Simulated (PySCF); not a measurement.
One ligand changed at a time: L-Cu-X. Isolated molecules, 0 K electronic values unless said otherwise. One relaxed conformer stands for each flexible species; it need not be the lowest. Multiplicities are imposed; where one is given, others were not computed.

Method: PBE-D3(BJ)/def2-TZVP // TPSS-D3(BJ)/def2-SVP (PySCF 2.14.0). 

```
species                              mean distance from the central atom to its bonded neighbours (Å)  charge on the central atom (Mulliken) (e)  LUMO (eV)  charge on the central atom (meta-Löwdin) (e)
-----------------------------------  ----------------------------------------------------------------  -----------------------------------------  ---------  --------------------------------------------
L = CO, X = H ([Cu(CO)(H)])                                                                     1.679                                      -0.31      -3.39                                          0.39
L = CO, X = OH                                                                                  1.768                                       0.27      -3.20                                          0.68
L = CO, X = CN                                                                                  1.842                                      -0.07      -4.11                                          0.58
L = NH3, X = CN ([Cu(NH3)(CN)])                                                                 1.893                                      -0.05      -1.87                                          0.41
L = H2O, X = F ([Cu(H2O)(F)])                                                                   1.833                                       0.31      -2.24                                          0.56
L = H2O, X = CN ([Cu(H2O)(CN)])                                                                 1.888                                       0.10      -2.46                                          0.44
L = CNH, X = CN                                                                                 1.847                                      -0.11      -3.05                                          0.55
L = C2H4, X = CH3 ([Cu(C2H4)(CH3)])                                                             2.031                                      -0.09      -2.54                                          0.52
```
